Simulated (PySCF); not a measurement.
## Two-component Hartree-Fock for Sg⁹⁷⁺ (seaborgium, charge +97)

Start: [He] 2s2 2p5; 2p1/2 filled at m_j = -1/2, +1/2; 2p3/2 filled at m_j = -1/2, +1/2, +3/2. Calculated with PySCF 2.14 in an uncontracted even-tempered set (16 s from 110 bohr⁻², ratio 2.4; 14 p from 140 bohr⁻², ratio 2.4; 5 d from 470 bohr⁻², ratio 2.6; 4 f from 710 bohr⁻², ratio 2.6): generalised Hartree-Fock with the X2C-1e Hamiltonian and a Gaussian nucleus; one run each with spin-orbit coupling (SO) switched off, then screened by Boettger's factors.

```json
{"spinor shell": "1s1/2", "electrons": "2", "ε, spin-free (eV)": "-177966.5", "ε, screened SO (eV)": "-177761.5", "weight of nominal j (screened SO)": "1.000", "rms radius, screened SO (bohr)": "0.0120"}
{"spinor shell": "2s1/2", "electrons": "2", "ε, spin-free (eV)": "-44124.7", "ε, screened SO (eV)": "-44066.8", "weight of nominal j (screened SO)": "1.000", "rms radius, screened SO (bohr)": "0.0483"}
{"spinor shell": "2p1/2", "electrons": "2", "ε, spin-free (eV)": "-37006.6", "ε, screened SO (eV)": "-43289.8", "weight of nominal j (screened SO)": "1.000", "rms radius, screened SO (bohr)": "0.0397"}
{"spinor shell": "2p3/2", "electrons": "3", "ε, spin-free (eV)": "-37006.6", "ε, screened SO (eV)": "-35057.7", "weight of nominal j (screened SO)": "1.000", "rms radius, screened SO (bohr)": "0.0506"}
```

```json
{"quantity": "E (hartree)", "spin-free": "-24048.17268", "screened SO": "-24302.23730"}
{"quantity": "M_J", "spin-free": "3/2", "screened SO": "3/2"}
{"quantity": "⟨J²⟩", "spin-free": "3.750", "screened SO": "3.750"}
{"quantity": "⟨L²⟩", "spin-free": "2.000", "screened SO": "2.150"}
{"quantity": "⟨S²⟩", "spin-free": "0.750", "screened SO": "0.900"}
```

Each row is a mean over spinors that exchange with the open shell spreads, by up to 106.09 eV (2s1/2).

Breit and QED terms are absent; they matter most for the inner s and p1/2 levels.

Densities and radii are taken from the X2C orbitals without a picture-change correction, which distorts them close to the nucleus.

Without spin-orbit coupling the j labels of p, d and f shells carry no meaning; the spin-free column gives the mean over the occupied spinors of each nl shell.
